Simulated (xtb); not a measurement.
Someone meant to run xtb with GFN2-xTB with ALPB(water) on HCl₃OZr, singlet, at a GFN2-xTB geometry (such geometries of metal compounds can be far from the true shape).

Here is a job for xtb.
```
$ xtb mol.xyz --gfn 2 --chrg 0 --uhf 0 --alpb water --json

# file mol.xyz
6

Zr   -0.55555102    0.32225365    0.00993410
Cl    2.85899154    2.46134745   -1.42255945
Cl    0.85609397   -1.15156391    3.76785655
Cl   -0.44599542   -3.20605628   -2.40375344
O    -3.53158218    2.04853425    0.06315009
H    -5.09983384    2.95821637    0.09119283
```

The log (banner, timings and long lists left out):

```
   ID    Z sym.   atoms
    1   40 Zr     1
    2   17 Cl     2-4
    3    8 O      5
    4    1 H      6

           -------------------------------------------------
          |                Calculation Setup                |
           -------------------------------------------------

molecular fragmentation (1/2 indicates fragments):
122222
# atoms in fragment 1/2:     1     5
 fragment masses (1/2) :       91.22      123.37
CMA distance (Bohr)    :   2.175
constraining FC (au)   :  0.0500

           -------------------------------------------------
          |                 G F N 2 - x T B                 |
           -------------------------------------------------

      * Solvation model:               ALPB
        Solvent                        water
        Parameter file                 internal GFN2-xTB/ALPB
        Dielectric constant                8.0200E+01
        Reference state                gsolv [1 M gas/solution]
        Free energy shift                  1.0808E-03 Eh       6.7819E-01 kcal/mol
        Temperature                        2.9815E+02 K
        Density                            1.0000E+00 kg/L
        Solvent mass                       1.8000E+01 g/mol
        Interaction kernel             P16
        Born radius scaling (c1)           1.4744E+00
        Born radii integrator          GBOBC
        Born offset                        0.0000E+00 a0       0.0000E+00 AA
        H-bond correction              true
        Ion screening                  false
        Surface tension                    1.0000E-05 Eh       1.5569E+01 dyn/cm
        Grid points                               230 per atom

          ...................................................
          :                      SETUP                      :
          :.................................................:
          :  # basis functions                  45          :
          :  # atomic orbitals                  41          :
          :  # shells                           15          :
          :  # electrons                        32          :
          :  max. iterations                   250          :
          :  Hamiltonian                  GFN2-xTB          :
          :  restarted?                      false          :
          :  GBSA solvation                   true          :
          :  PC potential                    false          :
          :  electronic temp.          300.0000000     K    :
[...]
         :: total energy             -19.437999130733 Eh    ::
[...]
        41                          0.0582374               1.5847
      -------------------------------------------------------------
                  HL-Gap            0.0000000 Eh            0.0000 eV
             Fermi-level           -0.4157810 Eh          -11.3140 eV

     #   Z          covCN         q      C6AA      α(0)
     1  40 Zr       0.001     1.440  1448.866   113.220
     2  17 Cl       0.000    -0.485   107.713    15.795
     3  17 Cl       0.000    -0.485   107.713    15.795
     4  17 Cl       0.000    -0.485   107.713    15.795
     5   8 O        0.001    -0.621    27.383     6.892
     6   1 H        0.000     0.636     0.530     1.332

 Mol. C6AA /au·bohr⁶  :       5185.481984
 Mol. C8AA /au·bohr⁸  :     478637.487839
 Mol. α(0) /au        :        168.829093

Wiberg/Mayer (AO) data.
largest (>0.10) Wiberg bond orders for each atom

 ---------------------------------------------------------------------------
     #   Z sym  total        # sym  WBO       # sym  WBO       # sym  WBO
 ---------------------------------------------------------------------------
     1  40 Zr   1.022 --     5 O    0.396     2 Cl   0.202     4 Cl   0.202
                             3 Cl   0.202
     2  17 Cl   0.202 --     1 Zr   0.202
     3  17 Cl   0.202 --     1 Zr   0.202
     4  17 Cl   0.202 --     1 Zr   0.202
     5   8 O    0.956 --     6 H    0.560     1 Zr   0.396
     6   1 H    0.580 --     5 O    0.560
 ---------------------------------------------------------------------------

Topologies differ in total number of bonds
Writing topology from bond orders to xtbtopo.mol

molecular dipole:
                 x           y           z       tot (Debye)
 q only:       -6.492       3.766       0.116
   full:       -6.079       3.526       0.109      17.865
molecular quadrupole (traceless):
                xx          xy          yy          xz          yz          zz
 q only:       46.024     -48.154      -9.059      -1.484       0.861     -36.965
  q+dip:       45.764     -47.882      -9.008      -1.476       0.856     -36.756
   full:       44.383     -46.436      -8.736      -1.432       0.830     -35.647

           -------------------------------------------------
          | TOTAL ENERGY              -19.437999130733 Eh   |
          | GRADIENT NORM               0.082670187971 Eh/α |
          | HOMO-LUMO GAP               0.000000163334 eV   |
           -------------------------------------------------

normal termination of xtb
```

Q: Diagnose this run.

A: Coordinates in bohr were typed where the program reads ångström. The run ends without an error, but with the wrong result: -19.43800 Eh against -20.09530 Eh for the correct input (412.5 kcal/mol). Signs: gap 0.00 eV in place of 3.73 eV; gradient norm 0.083 Eh/bohr in place of 0.018 Eh/bohr. Mend: convert the coordinates to ångström or declare the unit.
```diff
-Zr   -0.55555102    0.32225365    0.00993410
-Cl    2.85899154    2.46134745   -1.42255945
-Cl    0.85609397   -1.15156391    3.76785655
-Cl   -0.44599542   -3.20605628   -2.40375344
-O    -3.53158218    2.04853425    0.06315009
-H    -5.09983384    2.95821637    0.09119283
+Zr    -0.29398494     0.17052929     0.00525690
+Cl     1.51291317     1.30248898    -0.75278604
+Cl     0.45302542    -0.60938138     1.99386382
+Cl    -0.23601061    -1.69657192    -1.27201154
+O     -1.86883281     1.08403764     0.03341759
+H     -2.69871585     1.56542069     0.04825717
```
